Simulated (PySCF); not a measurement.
Al2(mu-NH2)2(H)4 (Al2H8N2), SMILES [NH2][AlH2].[NH2][AlH2] (of the two monomers; the molecule is their bridged dimer), neutral, multiplicity 1. Geometry: PBE0-D3(BJ)/def2-SVP. The isomer is the one that the SMILES or the coordinates give; other isomers of the formula were not compared.

Method: PySCF with PBE0-D3(BJ)/def2-SVP.

Harmonic wavenumbers (cm⁻¹): 95, 341, 364, 397, 437, 453, 464, 530, 533, 600, 630, 641, 729, 744, 760, 766, 808, 848, 852, 855, 1547, 1558, 1904, 1907, 1911, 1915, 3540, 3541, 3617, 3617. Rotational constants (GHz): 6.445, 3.636, 2.577; symmetry number 4.

Q: Work out the zero-point energy and the ideal-gas rigid-rotor harmonic-oscillator thermochemistry at 298.15 K and 1 atm.

A: ZPE = ½ Σ hcν = ½ × 36903 cm⁻¹ = 220.73 kJ/mol. H − E(el) = 241.33 kJ/mol. Entropy in J/(mol K): translation 164.87, rotation 97.59, vibration 55.93, total 318.39. G − E(el) = 146.40 kJ/mol. Cp = 122.95 J/(mol K). Modes under 150 cm⁻¹ make the vibrational entropy uncertain.
